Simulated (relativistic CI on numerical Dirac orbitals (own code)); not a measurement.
# Level scheme of No4+

These numbers are calculated, not measured: Dirac-Coulomb-Breit CI, separate exchange-only KLI orbitals for each configuration, model QED (radiative potential, 1s self-energy scaled to tabulated hydrogen-like ionisation energies), valence Slater integrals scaled by 0.7 (own radial code, finite nucleus).

Configurations in the expansion (outside the closed core [Rn]): 5f¹².

The lowest level is 5f¹² ³H6, with 96 % of that term; Hund's rules for 5f¹² give ³H with J = 6, in agreement.

```csv
No.,Configuration,Term,J,E (cm⁻¹),%,Next component (%),Lifetime (s)
1,5f¹²,³H,6,0.0,96,4 ¹I,
2,5f¹²,³F,4,3072.7,60,35 ¹G,2.05e+05
3,5f¹²,¹D,2,12888.1,51,31 ³F,2.66e+02
4,5f¹²,³H,5,17492.0,100,,7.15e-03
5,5f¹²,³F,4,20990.1,35,33 ¹G,1.67e-02
6,5f¹²,³F,3,21811.8,100,,9.21e-03
7,5f¹²,³P,0,28868.0,74,26 ¹S,6.88e+00
8,5f¹²,³P,2,31100.8,57,43 ³F,1.10e-02
9,5f¹²,¹I,6,34570.0,96,4 ³H,1.93e-02
10,5f¹²,³P,1,37513.2,100,,1.35e-02
11,5f¹²,³H,4,38002.3,64,32 ¹G,4.49e-03
12,5f¹²,¹D,2,48206.6,49,26 ³F,3.99e-03
13,5f¹²,¹S,0,72248.2,74,26 ³P,1.65e-03
```

Energies count from the lowest computed level; lifetimes are radiative, by E1, M1, E2, M2 decay to levels of this space only.

The mean weight of the leading LS term, summed over parents, in these 13 levels is 73 %, and that of the leading jj configuration (from the same eigenvectors) 95 %, so jj coupling describes them better and the LS labels are nominal.

One configuration and one scale for all Slater integrals: terms of lower spin can come out thousands of cm⁻¹ low, and their order can be wrong.

LS names give the leading component of a level, which can be under half, so a name can repeat, a term be missing and a line seem to break the LS rules.

Run time: the calculation behind this needed 0.17 s of wall time on one thread (processor not recorded).
